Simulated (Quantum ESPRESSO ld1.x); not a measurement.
Input (ld1.x (Quantum ESPRESSO 7.5)):

```
 &input
    atom='Np',
    iswitch=1,
    rel=2,
    dft='PZ',
    config='[Kr] 4d10 4f7 5s0 5p0',
    rel_dist='average',
    verbosity='high',
    lsmall=.true.,
    prefix='ld1',
    max_out_wfc=37,
    file_charge='ld1.rho',
 /
```

It prints, in part:

```
     Program LD1 v.7.5 starts

     --------------------------- All-electron run ----------------------------

     dirac relativistic calculation

     atomic number is 93.00
     dft =PZ   lsd =0 sic =0 latt =0  beta=0.20 tr2=1.0E-14
     Exchange-correlation= PZ
                           (   1   1   0   0   0   0   0)
     mesh =2143 r(mesh) =  99.82319 a.u. xmin = -8.00 dx = 0.00800
     1 Ry =  13.60569312 eV, c = 137.03599908

     n l j   nl                  e(Ry)          e(Ha)          e(eV)
     Spin orbit split results
     1 0 0.5 1S 1( 2.00)   -8851.330667081   -4425.665333540-120428.4887864
     2 0 0.5 2S 1( 2.00)   -1753.293844814    -876.646922407 -23854.7780070
     2 1 0.5 2P 1( 2.00)   -1695.448690288    -847.724345144 -23067.7545858
     2 1 1.5 2P 1( 4.00)   -1398.488625908    -699.244312954 -19027.4070801
     3 0 0.5 3S 1( 2.00)    -528.149225070    -264.074612535  -7185.8362795
     3 1 0.5 3P 1( 2.00)    -502.053279782    -251.026639891  -6830.7828561
     3 1 1.5 3P 1( 4.00)    -432.861837344    -216.430918672  -5889.3853236
     4 0 0.5 4S 1( 2.00)    -211.349221732    -105.674610866  -2875.5526527
     4 1 0.5 4P 1( 2.00)    -199.582491706     -99.791245853  -2715.4581349
     4 1 1.5 4P 1( 4.00)    -179.539784117     -89.769892058  -2442.7632061
     3 2 1.5 3D 1( 4.00)    -391.998056348    -195.999028174  -5333.4052595
     3 2 2.5 3D 1( 6.00)    -378.011497367    -189.005748684  -5143.1084301
     4 2 1.5 4D 1( 4.00)    -161.048709502     -80.524354751  -2191.1793193
     4 2 2.5 4D 1( 6.00)    -157.167821369     -78.583910685  -2138.3771464
     4 3 2.5 4F 1( 3.00)    -133.746669792     -66.873334896  -1819.7161454
     4 3 3.5 4F 1( 4.00)    -132.620673375     -66.310336688  -1804.3961837
     5 0 0.5 5S 1( 0.00)    -111.117885870     -55.558942935  -1511.8358556
     5 1 0.5 5P 1( 0.00)    -105.734269117     -52.867134559  -1438.5880182
     5 1 1.5 5P 1( 0.00)     -98.210557676     -49.105278838  -1336.2227092
     Averaged results
     1 0     1S 1( 2.00)   -8851.330667081   -4425.665333540-120428.4887864
     2 0     2S 1( 2.00)   -1753.293844814    -876.646922407 -23854.7780070
     2 1     2P 1( 6.00)   -1497.475314035    -748.737657017 -20374.1895820
     3 0     3S 1( 2.00)    -528.149225070    -264.074612535  -7185.8362795
     3 1     3P 1( 6.00)    -455.925651490    -227.962825745  -6203.1845011
     4 0     4S 1( 2.00)    -211.349221732    -105.674610866  -2875.5526527
     4 1     4P 1( 6.00)    -186.220686647     -93.110343323  -2533.6615157
     3 2     3D 1(10.00)    -383.606120959    -191.803060480  -5219.2271619
     4 2     4D 1(10.00)    -158.720176623     -79.360088311  -2159.4980156
     4 3     4F 1( 7.00)    -133.103243268     -66.551621634  -1810.9618816
     5 0     5S 1( 0.00)    -111.117885870     -55.558942935  -1511.8358556
     5 1     5P 1( 0.00)    -100.718461490     -50.359230745  -1370.3444788

     final scf error:  6.7E-15 reached in  35 iterations

     Etot =  -55889.086645 Ry,  -27944.543322 Ha, -760409.761810 eV

     Ekin =   69363.777062 Ry,   34681.888531 Ha,  943742.264551 eV
     Encl = -138711.646191 Ry,  -69355.823095 Ha,-1887268.090656 eV
     Eh   =   14277.666038 Ry,    7138.833019 Ha,  194257.542626 eV
     Exc  =    -818.883553 Ry,    -409.441777 Ha,  -11141.478332 eV

     normalization and overlap integrals

     s(1S/1S) =  1.000000  <r> =   0.0134  <r2> =    0.0003  r(max) =   0.0079
     LC norm =  0.86913963 + SC norm =  0.13086037 =  1.00000000
     s(2S/2S) =  1.000000  <r> =   0.0556  <r2> =    0.0037  r(max) =   0.0476
     LC norm =  0.96909549 + SC norm =  0.03090451 =  1.00000000
     s(2P/2P) =  1.000000  <r> =   0.0449  <r2> =    0.0026  r(max) =   0.0346
     LC norm =  0.96897502 + SC norm =  0.03102498 =  1.00000000
     s(2P/2P) =  1.000000  <r> =   0.0553  <r2> =    0.0037  r(max) =   0.0429
     LC norm =  0.97389240 + SC norm =  0.02610760 =  1.00000000
     s(3S/3S) =  1.000000  <r> =   0.1443  <r2> =    0.0240  r(max) =   0.1347
     LC norm =  0.98930785 + SC norm =  0.01069215 =  1.00000000
     s(3P/3P) =  1.000000  <r> =   0.1355  <r2> =    0.0215  r(max) =   0.1244
     LC norm =  0.98935942 + SC norm =  0.01064058 =  1.00000000
     s(3P/3P) =  1.000000  <r> =   0.1538  <r2> =    0.0275  r(max) =   0.1425
     LC norm =  0.99078697 + SC norm =  0.00921303 =  1.00000000
     s(4S/4S) =  1.000000  <r> =   0.3039  <r2> =    0.1043  r(max) =   0.2951
     LC norm =  0.99579147 + SC norm =  0.00420853 =  1.00000000
     s(4P/4P) =  1.000000  <r> =   0.3006  <r2> =    0.1028  r(max) =   0.2904
     LC norm =  0.99588039 + SC norm =  0.00411961 =  1.00000000
     s(4P/4P) =  1.000000  <r> =   0.3321  <r2> =    0.1250  r(max) =   0.3222
     LC norm =  0.99639038 + SC norm =  0.00360962 =  1.00000000
     s(3D/3D) =  1.000000  <r> =   0.1325  <r2> =    0.0206  r(max) =   0.1094
     LC norm =  0.99091081 + SC norm =  0.00908919 =  1.00000000
     s(3D/3D) =  1.000000  <r> =   0.1378  <r2> =    0.0221  r(max) =   0.1139
     LC norm =  0.99126461 + SC norm =  0.00873539 =  1.00000000
     s(4D/4D) =  1.000000  <r> =   0.3228  <r2> =    0.1195  r(max) =   0.3071
     LC norm =  0.99656681 + SC norm =  0.00343319 =  1.00000000
     s(4D/4D) =  1.000000  <r> =   0.3315  <r2> =    0.1258  r(max) =   0.3146
     LC norm =  0.99668698 + SC norm =  0.00331302 =  1.00000000
     s(4F/4F) =  1.000000  <r> =   0.3065  <r2> =    0.1074  r(max) =   0.2596
     LC norm =  0.99698650 + SC norm =  0.00301350 =  1.00000000
     s(4F/4F) =  1.000000  <r> =   0.3104  <r2> =    0.1099  r(max) =   0.2638
     LC norm =  0.99703430 + SC norm =  0.00296570 =  1.00000000
     s(5S/5S) =  1.000000  <r> =   0.5529  <r2> =    0.3412  r(max) =   0.5596
     LC norm =  0.99804864 + SC norm =  0.00195136 =  1.00000000
     s(5P/5P) =  1.000000  <r> =   0.5585  <r2> =    0.3495  r(max) =   0.5641
     LC norm =  0.99810494 + SC norm =  0.00189506 =  1.00000000
     s(5P/5P) =  1.000000  <r> =   0.6009  <r2> =    0.4044  r(max) =   0.6110
     LC norm =  0.99826295 + SC norm =  0.00173705 =  1.00000000

     LC charge = 52.25609421 + SC charge =  0.74390580 = 53.00000000

     ------------------------ End of All-electron run ------------------------
```

Run on one thread of a shared host, so times are rough (Intel(R) Xeon(R) Processor @ 2.60GHz): 0.71 s of CPU time, 1.4 s wall, 35 iterations on 2143 mesh points.
